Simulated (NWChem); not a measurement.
|  | SMILES | formula | geometry optimised at |
|---|---|---|---|
| A | [Cu][F] | CuF | PBE0/def2-SVP |
| B | [F][Al]([Br])[F] | AlBrF2 | PBE0/def2-SVP |
| C | [Cl][Al]([F])[F] | AlClF2 | PBE0/def2-SVP |
| D | [F][Cs] | CsF | PBE0/def2-SVP |

**Question.** Rank by vertical ionisation energy (ΔSCF), lowest first, as NWChem gives it at PBE/def2-SVP; def2 core potentials past Kr.

**Answer.** D (9.46 eV), A (9.97 eV), B (11.48 eV), C (12.07 eV)
